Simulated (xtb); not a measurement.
xtb input:

```bash
xtb mol.xyz --gfn 1 --sp --chrg 0 --uhf 0
```
mol.xyz:
```
4

Ca     0.16818963     0.03966886     0.10784314
F      0.89604762     0.79497334    -1.62098023
O     -1.19157903    -0.83678527     1.32656272
H     -1.89558885    -1.25385498     1.81945753
```

**Question.** Which total energy does the run end on?

**Answer.** -11.07050 Eh (GFN1-xTB).
